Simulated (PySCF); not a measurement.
Input for PySCF:
```python
from pyscf import gto, scf

mol = gto.M(
    atom='''
C    -0.67337008    2.28766534    0.02211566
N    -0.59997659    1.10073562   -0.53478416
C    -1.77861705    0.92601198   -1.36088700
Si    0.42232591   -0.00665103    0.08250296
N     1.94994653    0.49169120    0.23854850
Cl   -0.27460465   -0.75816275    1.79953665
Cl    0.32595266   -1.60734587   -1.31955995
H    -1.48841850    2.57911399    0.71349198
H    -0.69884754    3.20246139   -0.75462130
H     0.11128266    2.67057980    0.64692254
H    -1.77523253    1.51271878   -2.14220625
H    -2.78336398    1.05763829   -0.68615021
H    -1.81370831   -0.10362873   -1.75996340
H     2.53194925    0.04494284    1.07568967
H     2.38954639    0.96412169   -0.65526299
''',
    basis='sto-3g',
    verbose=4,
)

mf = scf.RHF(mol)
mf.kernel()
g = mf.nuc_grad_method()
grad = g.kernel()
```

**Question.** What does this run give for the HOMO energy, dipole moment, nuclear repulsion energy, HOMO-LUMO gap, Mulliken (on the basis functions themselves) charges in atom order, total energy?

**Answer.** 
```
Quantity                                                                                                                                                                                                          Result
------------------------------------------------------------------  ----------------------------------------------------------------------------------------------------------------------------------------------------
HOMO energy                                                                                                                                                                                                     -8.48 eV
dipole moment                                                                                                                                                                                                     3.70 D
nuclear repulsion energy                                                                                                                                                                                     585.1636 Eh
HOMO-LUMO gap                                                                                                                                                                                                   17.11 eV
Mulliken (on the basis functions themselves) charges in atom order  C1 -0.06, N2 -0.53, C3 -0.08, Si4 1.36, N5 -0.60, Cl6 -0.38, Cl7 -0.43, H8 0.05, H9 0.03, H10 0.06, H11 0.09, H12 0.05, H13 0.08, H14 0.18, H15 0.18
total energy                                                                                                                                                                                              -37599.8145 eV
```
